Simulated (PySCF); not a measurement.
## Spinor energies of Hs⁹¹⁺ (hassium, charge +91)

Start: [Ne] 3s2 3p5; 3p1/2 filled at m_j = -1/2, +1/2; 3p3/2 filled at m_j = -1/2, +1/2, +3/2. Calculated with PySCF 2.14 in an uncontracted even-tempered set (17 s from 43 bohr⁻², ratio 2.4; 15 p from 55 bohr⁻², ratio 2.4; 4 d from 190 bohr⁻², ratio 2.6; 4 f from 280 bohr⁻², ratio 2.6): generalised Hartree-Fock with the X2C-1e Hamiltonian and a Gaussian nucleus; one run each with spin-orbit coupling (SO) switched off, then screened by Boettger's factors.

| spinor shell | electrons | ε, spin-free (eV) | ε, screened SO (eV) | weight of nominal j (screened SO) | rms radius, screened SO (bohr) |
| --- | --- | --- | --- | --- | --- |
| 1s1/2 | 2 | -183608.9 | -183372.0 | 1.000 | 0.0116 |
| 2s1/2 | 2 | -43996.0 | -43919.5 | 1.000 | 0.0471 |
| 2p1/2 | 2 | -36093.4 | -42953.9 | 1.000 | 0.0387 |
| 3s1/2 | 2 | -17258.7 | -17235.1 | 1.000 | 0.117 |
| 3p1/2 | 2 | -15019.0 | -16854.0 | 1.000 | 0.109 |
| 3p3/2 | 3 | -15019.0 | -14431.5 | 1.000 | 0.128 |

Where does 2p3/2 lie, and what is the 2p spin-orbit splitting (screened SO)?

At -34006.8 eV, 8947.1 eV above 2p1/2.

| quantity | spin-free | screened SO |
| --- | --- | --- |
| E (hartree) | -30782.14234 | -31065.35574 |
| M_J | 3/2 | 3/2 |
| ⟨J²⟩ | 3.750 | 3.750 |
| ⟨L²⟩ | 2.000 | 2.290 |
| ⟨S²⟩ | 0.750 | 1.041 |

Each row is a mean over spinors that exchange with the open shell spreads, by up to 44.874 eV (3s1/2).

Breit and QED terms are absent; they matter most for the inner s and p1/2 levels.

Densities and radii are taken from the X2C orbitals without a picture-change correction, which distorts them close to the nucleus.

Without spin-orbit coupling the j labels of p, d and f shells carry no meaning; the spin-free column gives the mean over the occupied spinors of each nl shell.
